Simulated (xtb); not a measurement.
xtb was given this input:
```
$ xtb mol.xyz --gfn 2 --uhf 1 --opt vtight --json

# file mol.xyz
9

F     -0.07834168     2.22047583     0.46251063
C      0.00374271     0.99022808     0.18470419
C      1.14176691     0.19747267    -0.10459016
F      2.37221577     0.50459314    -0.35184395
C      0.34216694    -0.94386677    -0.23005381
F      0.55868386    -2.24220235    -0.51557992
C     -0.96249490    -0.17294250     0.08838990
F     -1.55065920    -0.48821669     1.28419577
F     -1.89963445    -0.10379937    -0.81588729
```

### Question
What does this run give for the dipole moment, total energy at the end of the optimisation?

### Answer

The dipole moment is 1.08 D. The total energy at the end of the optimisation comes out as -32.0847 Eh.
